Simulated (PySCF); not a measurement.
Radial density of Fr (francium, neutral)

TPSS, [Rn] 7s1, 2S determinant. Computed with PySCF 2.14 in aug-cc-pwCVTZ-X2C (12s11p9d5f, 125 functions), with the spin-free X2C one-electron Hamiltonian (Gaussian nucleus).

| r (bohr) | 4πr²ρ (e/bohr) | 4πr²(ρα − ρβ) |
| --- | --- | --- |
| 0.0181 | 108.2 | -0.0003 |
| 0.0304 | 139.1 | 0.0008 |
| 0.0511 | 164.5 | 0.0010 |
| 0.0860 | 132.1 | 0.0005 |
| 0.145 | 152.5 | 0.0014 |
| 0.243 | 94.79 | 0.0044 |
| 0.409 | 88.03 | 0.0001 |
| 0.688 | 33.43 | 0.0058 |
| 1.16 | 15.30 | 0.0265 |
| 1.95 | 5.744 | -0.0098 |
| 3.28 | 1.209 | 0.1341 |
| 5.51 | 0.2314 | 0.2083 |
| 9.27 | 0.03374 | 0.0337 |
| 15.6 | 0.0004378 | 0.0004 |

Densities and radii are taken from the X2C orbitals without a picture-change correction, which distorts them close to the nucleus.

Spin-orbit coupling, which splits the p, d and f shells strongly at this Z, is absent.

(1) Where is the radial spin density 4πr²(ρα − ρβ) most negative, and why is it negative at all?

Results:

(1) Around r = 1.95 bohr, down to -0.0098 e/bohr: exchange with the open shell polarises the paired shells in an unrestricted calculation.
